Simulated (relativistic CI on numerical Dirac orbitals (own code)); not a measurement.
# Radial parameters of Cn⁹⁵⁺

Computed by Dirac-Coulomb-Breit CI, orbitals from a KLI potential per configuration, QED by a radiative potential, unscaled Slater integrals (own radial code, finite nucleus).

Slater integrals F^k, G^k are unscaled and averaged over j, outside the closed core [Ne]; ζ comes from projecting the Hamiltonian with its Breit term on Σ l·s of the shell.

- 3s²3p⁵: ζ(3p) = 1.5863e+07 cm⁻¹; <r>(3p) = 0.1069, <r^2>(3p) = 0.01349 (bohr units).
- 3s²3p⁴3d: F^2(3p,3p) = 871070, ζ(3p) = 1.5865e+07, F^2(3p,3d) = 897460, G^1(3p,3d) = 949610, G^3(3p,3d) = 631350, ζ(3d) = 1.7135e+06 cm⁻¹; <r>(3p) = 0.107, <r^2>(3p) = 0.01349, <r>(3d) = 0.09921, <r^2>(3d) = 0.01138 (bohr units).
- 3s3p⁵3d: G^1(3s,3p) = 1.1434e+06, ζ(3p) = 1.587e+07, G^2(3s,3d) = 817080, F^2(3p,3d) = 897380, G^1(3p,3d) = 949510, G^3(3p,3d) = 631270, ζ(3d) = 1.7197e+06 cm⁻¹; <r>(3s) = 0.1018, <r^2>(3s) = 0.01202, <r>(3p) = 0.107, <r^2>(3p) = 0.01349, <r>(3d) = 0.09921, <r^2>(3d) = 0.01138 (bohr units).

Averages of the first 10 configurations, taken without configuration mixing, which lowers the lowest level and can move excited configurations by several eV; other configurations of the list can lie among them:

| Configuration | Parity | States | Average energy above the lowest level (eV) |
| --- | --- | --- | --- |
| 3s²3p⁵ | odd | 6 | 985.0 |
| 3s²3p⁴3d | even | 150 | 2714.6 |
| 3s3p⁶ | even | 2 | 3363.7 |
| 3s3p⁵3d | odd | 120 | 5075.8 |
| 3s3p⁴3d² | even | 1350 | 6802.8 |
| 3p⁶3d | even | 10 | 7478.0 |
| 3s²3p⁴4s | even | 30 | 7753.5 |
| 3s²3p³3d4p | even | 1200 | 10415.2 |
| 3s²3p⁴4p | odd | 90 | 8685.0 |
| 3s3p⁴3d4s | even | 600 | 11836.6 |

The run behind this took 1.1 s on one thread of Intel Xeon 6975P-C (Granite Rapids). The host was shared, so the time is rough.
